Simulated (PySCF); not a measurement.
Someone meant to run PySCF with CASSCF(10,8)/6-31G* on CH₄OZn, triplet, at the geometry of the source list (a higher spin typed on purpose: for a closed-shell molecule this is an excited state).

Input for PySCF:
```python
from pyscf import gto, scf, mcscf
import numpy

mol = gto.M(
    atom='''
Zn    0.06480000   -0.50570000    0.53510000
C    -0.10660000    1.10470000   -0.62310000
H    -0.85530000    1.78800000   -0.24170000
H    -0.41050000    0.79780000   -1.61660000
H     0.82600000    1.64450000   -0.70700000
O     0.38240000   -2.14860000    0.95780000
H     0.09920000   -2.68060000    1.69540000
''',
    basis='6-31g*',
    spin=2,
    verbose=4,
)

mf = scf.ROHF(mol)
mf.kernel()
mc = mcscf.CASSCF(mf, 8, 11)
mc.fix_spin_(ss=2.0)
mc.kernel()
occ = numpy.linalg.eigvalsh(mc.fcisolver.make_rdm1(mc.ci, mc.ncas, mc.nelecas))[::-1]
ss = mc.fcisolver.spin_square(mc.ci, mc.ncas, mc.nelecas)[0]
print('natural occupations', occ.round(4), ' <S^2>', round(ss, 4))
```

Output, abridged:

```
direct_scf = True
direct_scf_tol = 1e-13
num. doubly occ = 23  num. singly occ = 2
Set gradient conv threshold to 3.16228e-05
init E= -1892.17095916857
  HOMO = -0.0211683119970139  LUMO = 0.0796265398359019  gap/eV = 2.74277
cycle= 1 E= -1892.2419753161  delta_E= -0.071  |g|= 0.621  |ddm|=  2.1
  HOMO = -0.0119162443279852  LUMO = 0.0966157402763099  gap/eV = 2.95331
cycle= 2 E= -1891.94695228065  delta_E= 0.295  |g|= 1.18  |ddm|= 1.31
  HOMO = -0.0164226105297058  LUMO = 0.0938608814220219  gap/eV = 3.00097
cycle= 3 E= -1892.32561785484  delta_E= -0.379  |g|= 0.34  |ddm|= 1.11
  HOMO = -0.0190805845486972  LUMO = 0.0909580425765966  gap/eV = 2.99430
cycle= 4 E= -1892.35168151338  delta_E= -0.0261  |g|= 0.194  |ddm|= 0.281
  HOMO = -0.0144146972008459  LUMO = 0.0935137291190804  gap/eV = 2.93688
cycle= 5 E= -1892.36259196845  delta_E= -0.0109  |g|= 0.0708  |ddm|= 0.24
  HOMO = -0.0132040450783593  LUMO = 0.0937603605402124  gap/eV = 2.91065
cycle= 6 E= -1892.3643377532  delta_E= -0.00175  |g|= 0.0187  |ddm|= 0.0968
  HOMO = -0.0123009724304204  LUMO = 0.0938653697954681  gap/eV = 2.88893
cycle= 7 E= -1892.36450155025  delta_E= -0.000164  |g|= 0.00421  |ddm|= 0.035
  HOMO = -0.0124704732604584  LUMO = 0.0940427982157486  gap/eV = 2.89837
cycle= 8 E= -1892.36451171168  delta_E= -1.02e-05  |g|= 0.00394  |ddm|= 0.00825
  HOMO = -0.0126745714260057  LUMO = 0.0940280619831393  gap/eV = 2.90353
cycle= 9 E= -1892.36451684984  delta_E= -5.14e-06  |g|= 0.00128  |ddm|= 0.00695
  HOMO = -0.0126543696108112  LUMO = 0.0940213686908504  gap/eV = 2.90279
cycle= 10 E= -1892.36451757219  delta_E= -7.22e-07  |g|= 0.000618  |ddm|= 0.00237
  HOMO = -0.0126466845809556  LUMO = 0.0940195756815259  gap/eV = 2.90254
cycle= 11 E= -1892.36451783304  delta_E= -2.61e-07  |g|= 0.000101  |ddm|= 0.00112
  HOMO = -0.0126436442846365  LUMO = 0.0940299698480027  gap/eV = 2.90274
cycle= 12 E= -1892.36451785112  delta_E= -1.81e-08  |g|= 3.63e-05  |ddm|= 0.000548
  HOMO = -0.0126397117372652  LUMO = 0.094031492387407  gap/eV = 2.90267
cycle= 13 E= -1892.36451785461  delta_E= -3.49e-09  |g|= 2.05e-05  |ddm|= 0.000234
  HOMO = -0.012639465411675  LUMO = 0.094033798783252  gap/eV = 2.90273
cycle= 14 E= -1892.36451785569  delta_E= -1.08e-09  |g|= 1.05e-05  |ddm|= 0.000131
  HOMO = -0.0126402063087037  LUMO = 0.0940345248133378  gap/eV = 2.90277
cycle= 15 E= -1892.36451785603  delta_E= -3.42e-10  |g|= 4.41e-06  |ddm|= 9.18e-05
  HOMO = -0.0126399170823035  LUMO = 0.0940346174794628  gap/eV = 2.90276
Extra cycle  E= -1892.36451785606  delta_E= -2.27e-11  |g|= 3.23e-06  |ddm|= 1.53e-05
converged SCF energy = -1892.36451785606
Traceback (most recent call last):
  File "input.py", line 23, in <module>
  File "site-packages/pyscf/mcscf/mc1step.py", line 870, in kernel
  File "site-packages/pyscf/mcscf/casci.py", line 875, in check_sanity
  File "site-packages/pyscf/mcscf/casci.py", line 825, in ncore
AssertionError
```

Question: Why isn't this the intended calculation, and what should change?

Answer: The active electrons leave an odd number for the core. The run stops with an error: `AssertionError`. Mend: 10 active electrons.
```diff
 mf.kernel()
-mc = mcscf.CASSCF(mf, 8, 11)
+mc = mcscf.CASSCF(mf, 8, 10)
 mc.fix_spin_(ss=2.0)
```
The mended run converges to -1892.41725 Eh.
